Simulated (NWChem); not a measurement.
```csv
,SMILES,formula,geometry optimised at
A,[OH][Nb]([OH])(=[S])[Cl],NbH2SO2Cl,PBE0/def2-SVP
B,[SeH]B(F)F,BHSeF2,PBE0/def2-SVP
C,[O]([Mo](=[O])([SH])=[S])[SiH3],MoSiH4S2O2,PBE0/def2-SVP
D,[Si](O)(O)(OC(C)C)O,C3H10O4Si,B3LYP/6-31G* (spherical d)
```

Q: Rank by dipole moment, lowest first, as NWChem gives it at MPW1K/def2-SVP; def2 core potentials past Kr. Flexible species stand in one conformer each, which need not be the lowest.

A: D (0.55 D), B (1.15 D), A (2.56 D), C (2.90 D)
